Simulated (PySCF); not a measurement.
Structure problem from calculated spectra and properties.

Formula: C4H3BrS.

* NMR, other nuclei: isotropic shieldings of nuclei other than C and H, by class: 266 (1 S), 2131 (1 Br) ppm [GIAO PBE0/pcSseg-1]
* 13C NMR: chemical shifts (computed TMS as zero) by class: 135.5 (1 C), 133.2 (1 C), 131.1 (1 C), 130.5 (1 C) ppm [GIAO PBE0/pcSseg-1]
* 1H NMR: chemical shifts (computed TMS as zero) by class: 7.17 (1 H), 7.08 (1 H), 7.05 (1 H) ppm [GIAO PBE0/pcSseg-1]
* Rotational structure: rotational constants A, B, C: 7.102, 0.933, 0.824 GHz [PBE0-D3(BJ)/def2-SVP]
* Dipole: 1.25 D [PBE0/pcSseg-1]

The electronic properties come from PySCF, for the isolated species, density fitting. Levels stand in brackets. Geometry: PBE0-D3(BJ)/def2-SVP; no solvent, vibrations or thermal averaging. Relativistic effects, spin–orbit coupling among them, are left out although an element past zinc is present. NMR values are class means; diastereotopic atoms form classes of their own.

Q: Propose a structure and show how it fits.

A: Numbering: `[Br:1][c:2]1[cH:3][cH:4][s:5][cH:6]1`. Its formula, C4H3BrS, gives 3 degrees of unsaturation: 1 ring and 2 π bonds in the structure found (Kekulé form). 4 carbons fall into 4 classes; from least to most shielded: aromatic CH carbon [C3] (135.5 ppm), aromatic CH next to a ring sulfur [C4] (133.2 ppm), aromatic CH next to a ring sulfur [C6] (131.1 ppm), aromatic C–Br carbon [C2] (130.5 ppm). Hydrogen classes from least to most shielded: 1 H on an aromatic CH next to a ring sulfur, C4 (7.17 ppm), 1 H on an aromatic CH carbon, C3 (7.08 ppm), 1 H on an aromatic CH next to a ring sulfur, C6 (7.05 ppm). The other shieldings belong to: 266 ppm, thiophene-type sulfur [S5]; 2131 ppm, aryl bromine [Br1]. The optimised geometry has point group Cs and is an asymmetric top. Structure: `c1cc(Br)cs1` (3-bromothiophene). Computed isomers that give other values at the same levels: `Brc1cccs1` (rotational constant A: 5.391 GHz; this holds for the one conformer computed). The assignments are read from this structure; whether some other isomer fits the data as well wasn't checked. NMR values of atoms bound to Br lack the spin–orbit term that these neighbours bring.

Wall times with 9 atoms in the input: PBE0/pcSseg-1 NMR shielding, 21 s; PBE0-D3(BJ)/def2-SVP geometry optimisation (2 runs), 36 to 41 s each. They ran on one thread of Intel Xeon at 2.3 GHz (where recorded). The times give a sense of scale, and aren't a controlled comparison. Some hosts were shared with other jobs, which can slow a run.
